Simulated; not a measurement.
The fermium ion Fm3+, configuration [Rn] 5f9 7s2 (not the ground configuration). Method: scalar-relativistic Kohn-Sham, BLYP, spin-polarised, spherical densities, finite nucleus; open shells are filled with parallel spins first (spin-orbit coupling, left out, can overturn this in heavy ions); Fermi nuclear charge, rms radius 5.89 fm (estimated from 0.836 A^(1/3) + 0.57 fm); computed with a radial shooting solver on a logarithmic mesh with Libxc functionals.

Normalised radial functions P(r) = r R(r), r in bohr:

r	5f down
0.0005854	0.0000
0.000931	0.0000
0.001481	0.0000
0.002355	0.0000
0.003745	0.0000
0.005957	0.0000
0.009474	0.0002
0.01507	0.0011
0.02396	0.0052
0.03811	0.0229
0.06062	0.0859
0.0964	0.2519
0.1533	0.5058
0.2439	0.5274
0.3878	-0.0959
0.6168	-0.9254
0.981	-1.0146
1.56	-0.5352
2.481	-0.1448
3.946	-0.0155
6.276	-0.0004

5f down: eigenvalue -46.851 eV, 1 radial node at r = 0.369 bohr, <r> = 1.01 bohr, 90 % of the charge inside 1.57 bohr.

Timing: the run behind this took 0.48 s of wall time on one thread (processor not recorded).
